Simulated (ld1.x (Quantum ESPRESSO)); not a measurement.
# Building the RRKJ potential for Cm (Z = 96) (PBEsol, scalar-relativistic).

```
Element                 : curium
Generator               : ld1.x (Quantum ESPRESSO) 7.5
Type                    : norm-conserving RRKJ (Kleinman–Bylander form)
Functional              : PBEsol
Relativity              : scalar-relativistic
Frozen core             : [Xe] 4f14 5d10 6s2
Valence charge          : 16
Reference configuration : 5f7 6p6 6d1 7s1.5 7p0.5
Partial waves           : 7s (bound): rc 3.20 bohr; 6p (bound): rc 1.60 bohr; 6d (bound): rc 3.25 bohr; 5f (bound): rc 1.40 bohr
Local potential         : all-electron potential smoothed inside 2.10 bohr (lloc = -1)
Core correction         : none
rho0                    : 0.005
```

Occupied shells without a wave of their own: 7p. They enter only through the test configuration that unscreens the potential.

All-electron outer shells of the reference configuration (PBEsol, scalar-relativistic, ld1.x):

| shell | level (eV) | outermost node (bohr) | outermost maximum (bohr) |
| --- | --- | --- | --- |
| 5d | -121.79 | 0.40 | 0.73 |
| 6s | -56.93 | 0.72 | 1.23 |
| 6p | -26.79 | 0.82 | 1.49 |
| 5f | -7.62 | 0.40 | 0.91 |
| 7s | -5.07 | 1.60 | 3.19 |
| 6d | -2.65 | 0.98 | 2.22 |
| 7p | -1.47 | 2.05 | 4.70 |

Problem. Is a potential produced?

Solution. No. ld1.x (Quantum ESPRESSO) 7.5 stopped with "compute_chi: n is too large": the Bessel-function wave could not be built (negative determinant in compute_phi), and the routine for χ then failed on it.

Run time: the calculation behind this lasted 0.16 s of wall time on one thread (processor not recorded).
